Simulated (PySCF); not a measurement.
C2H9AlFN, neutral, multiplicity 1. Atoms are numbered in the order given.

```xyz
14

Al     1.0240     0.6768     0.2739
H      2.1088    -0.1483     1.1131
H      1.3209     1.1884    -1.2130
F      0.0235     1.6894     1.1976
C      0.1446    -1.8249    -0.9645
N     -0.3701    -0.7831    -0.0734
C     -1.6273    -0.1855    -0.5361
H     -0.5895    -2.6327    -1.1175
H      0.3874    -1.3746    -1.9375
H      1.0667    -2.2453    -0.5394
H     -0.5265    -1.1924     0.8504
H     -2.4182    -0.9431    -0.6610
H     -1.4478     0.3082    -1.5021
H     -1.9391     0.5802     0.1856
```

Geometry: PBE0-D3(BJ)/def2-SVP.

Level of theory: CAM-B3LYP/def2-TZVP (PySCF).

ESP charges are fitted to the potential on shells at 1.4 to 2.0 van der Waals radii. Atomic charges (e):

```
atom  ESP fit  Löwdin
----  -------  ------
Al1      0.79   -0.13
H2      -0.33   -0.13
H3      -0.30   -0.13
F4      -0.47   -0.08
C5      -0.47   -0.30
N6      -0.12    0.09
C7      -0.37   -0.29
H8       0.17    0.12
H9       0.18    0.13
H10      0.16    0.13
H11      0.29    0.21
H12      0.14    0.11
H13      0.17    0.13
H14      0.16    0.14
```
